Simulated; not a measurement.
A set of 12 reactions (ligand exchange), with CCSD(T)/CBS values in kJ/mol:

```csv
reaction,ΔE
`N=C[SiH3]` + `C[SiH](N)S` → `C[SiH](S)N[SiH3]` + `C=N`,-72.2
`B[SiH](O)OC` + H–F → `B[SiH](F)OC` + H₂O,-43.8
`FC[BH][AlH2]` + H–F → `FBCF` + `[AlH3]`,-143.6
`[AlH2][SiH3]` + `OC1=CS1` → `[SiH3]OC1=CS1` + `[AlH3]`,-86.8
`CO[Si]Br` + H–F → `CO[Si]F` + HBr,-37.6
`CO[Si]Br` + NH₃ → `CO[Si]N` + HBr,41.5
`[Cl][Ga]([Cl])[Cl]` + `O[SiH3]` → `[SiH3][O][Ga]([Cl])[Cl]` + HCl,38.2
`B[SiH2]C=N` + NH₃ → `N=C[SiH2]N` + BH₃,-64.2
`CBC=O` + CH₃OH → `COBC=O` + CH₄,-151.5
`C[O][Sn][F]` + NH₃ → `C[O][Sn][NH2]` + H–F,74.5
`O[SiH2][AlH][F]` + HCl → `O[SiH2][AlH][Cl]` + H–F,15.2
`CBCBr` + `O=CO` → `CBOC=O` + `CBr`,-92.9
```

Calculated with an electronic-structure code (gas phase, PBE0-D4/def2-TZVP geometries, no zero-point term in ΔE). CCSD(T)/CBS adds triple-zeta CCSD(T) − MP2 to the extrapolated MP2 energy (def2 sets, frozen cores). This one scheme is used for every species. DFT in def2-TZVPP. B3LYP here is the variant with VWN-RPA as its local correlation; programs differ in this. def2 core potentials past Kr. For Br, Ga, Sn outer-core shells are correlated without core-valence functions, which leaves a few kJ/mol of doubt a bond. Scalar relativity is left out up to krypton. Each species was taken in one conformer, which may not be the lowest. Close contacts that the SMILES don't draw, and that count in the energies: Al···F 2.14 Å in `FC[BH][AlH2]`; Br···B 2.47 Å in `CBCBr`.

(1) Give the mean, mean absolute and largest difference (level minus CCSD(T)/CBS, kJ/mol) for: PBE-D4, PBE0-D4, B3LYP-D4, ωB97M-V, B2PLYP, PBE, B3LYP, HF/def2-TZVPP, MP2/def2-TZVPP, CCSD(T)/def2-TZVPP, HF/def2-QZVPP, MP2/def2-QZVPP, HF/CBS(def2), CCSD/CBS(def2). (An estimate is asked.)

The largest T1 diagnostic in the set is 0.017, for `C[O][Sn][F]` (customary mark 0.02).

CCSD(T)/CBS is a level of theory with its own doubt, and the functionals carry their triple-zeta basis error, so these figures describe this set and don't rank the functionals.

## Answers

(1) The program gave:
```json
{"level": "PBE-D4", "mean": "9.0", "mean absolute": "9.2", "largest": "25.5"}
{"level": "PBE0-D4", "mean": "5.4", "mean absolute": "6.5", "largest": "19.8"}
{"level": "B3LYP-D4", "mean": "-0.6", "mean absolute": "3.9", "largest": "-13.8"}
{"level": "ωB97M-V", "mean": "-0.7", "mean absolute": "3.4", "largest": "-8.4"}
{"level": "B2PLYP", "mean": "-1.9", "mean absolute": "5.6", "largest": "-16.9"}
{"level": "PBE", "mean": "9.5", "mean absolute": "9.5", "largest": "29.4"}
{"level": "B3LYP", "mean": "0.1", "mean absolute": "7.9", "largest": "-20.1"}
{"level": "HF/def2-TZVPP", "mean": "-9.5", "mean absolute": "13.8", "largest": "-43.6"}
{"level": "MP2/def2-TZVPP", "mean": "-3.4", "mean absolute": "4.5", "largest": "-10.8"}
{"level": "CCSD(T)/def2-TZVPP", "mean": "-2.1", "mean absolute": "3.2", "largest": "-6.2"}
{"level": "HF/def2-QZVPP", "mean": "-10.2", "mean absolute": "15.0", "largest": "-43.6"}
{"level": "MP2/def2-QZVPP", "mean": "-2.4", "mean absolute": "3.9", "largest": "-12.3"}
{"level": "HF/CBS(def2)", "mean": "-10.3", "mean absolute": "15.1", "largest": "-43.7"}
{"level": "CCSD/CBS(def2)", "mean": "-1.1", "mean absolute": "2.0", "largest": "-4.8"}
```

Wall-clock times of runs on species here (2 to 14 atoms): PBE-D4/def2-TZVPP single point (38 runs), 0.2 to 5.5 s each on 2 to 4 threads, plus one NVIDIA H100 GPU for one of the runs; B3LYP-D4/def2-TZVPP single point (38 runs), 0.25 to 9 s each on 2 to 4 threads, plus one NVIDIA H100 GPU for one of the runs; B97M-V/def2-TZVPP single point (33 runs), 0.45 to 18 s each on 2 to 4 threads; wB97M-V/def2-TZVPP single point (38 runs), 0.55 to 29 s each on 2 to 4 threads, plus one NVIDIA H100 GPU for one of the runs; PBE0-D4/def2-TZVP relaxation (38 runs), 0.65 s to 2.2 min each on 2 to 4 threads, plus one NVIDIA H100 GPU for one of the runs; PBE0-D4/def2-TZVP vibrational analysis (33 runs), 0.8 s to 5.1 min each on 2 to 4 threads. They ran on various AMD EPYC, Arm Neoverse and Intel Xeon processors (where recorded). Some hosts and some GPUs were shared, and the program was a development build.
